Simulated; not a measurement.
`CO[SiH2][GeH3]` + H–F → `CO[SiH2]F` + GeH₄ at 700 K and 1 bar (cleavage of the Si–Ge bond).

Calculated with an electronic-structure code (gas phase, PBE0-D4/def2-TZVP geometries, no zero-point term in ΔE). CBS: MP2 limit from def2 TZ/QZ plus the TZ coupled-cluster correction, frozen cores. This one scheme is used for every species. For Ge outer-core shells are correlated without core-valence functions, which leaves a few kJ/mol of doubt a bond. Scalar relativity is left out up to krypton. One conformer a species, not always the lowest.

| species | CCSD(T)/CBS energy (Eh) | H − E (kJ/mol) | S (J/(mol·K)) |
| --- | --- | --- | --- |
| `CO[SiH2][GeH3]` | -2483.24690 | 304.2 | 506.7 |
| H–F | -100.39570 | 45.2 | 198.5 |
| `CO[SiH2]F` | -505.20189 | 228.1 | 411.9 |
| GeH₄ | -2078.49493 | 112.9 | 267.3 |

H − E and S are ideal-gas, rigid-rotor, harmonic terms from PBE0-D4/def2-TZVP, for one conformer and one mirror image of each species. 1 Eh = 2625.50 kJ/mol, R = 8.31446 J/(mol·K).

By hand: ΔE, ΔH, ΔS and ΔG.

ΔE = (-505.20189) + (-2078.49493) − (-2483.24690) − (-100.39570) = -0.05422 Eh = -142.4 kJ/mol. Δ(H − E) = 228.1 + 112.9 − 304.2 − 45.2 = -8.4, so ΔH = -150.8 kJ/mol. ΔS = 411.9 + 267.3 − 506.7 − 198.5 = -26.0 J/(mol·K). ΔG = -150.8 − 700 × (-26.0)/1000 = -132.6 kJ/mol.

By hand: the equilibrium constant, and the temperature at which ΔG would vanish if ΔH and ΔS stayed fixed.

log₁₀ K = −ΔG/(RT ln 10) = 9.9. ΔG = 0 at ΔH/ΔS = 5800 K, far beyond where these terms or the molecules hold.

ΔH outweighs TΔS. A doubt of 5 kJ/mol in ΔE shifts log₁₀ K by 0.4 here. Other conformers and mirror images would add mixing entropy, several J/(mol·K) or more a flexible species. Modes under 60 cm⁻¹, often nearly free rotors, make the harmonic entropy too high. These are equilibria of isolated gas molecules and say nothing of rates. Largest T1 diagnostic: 0.012 (customary marks: 0.02 for closed shells, 0.045 for open ones).

Wall-clock times of runs on species here (2 to 12 atoms): PBE0-D4/def2-TZVP relaxation (4 runs), 0.76 to 44 s each; PBE0-D4/def2-TZVP vibrational analysis (4 runs), 1.2 s to 2.8 min each. They ran on 2 to 4 threads of Arm Neoverse V1 (where recorded). Some hosts were shared, so the times are rough. The program was a development build.
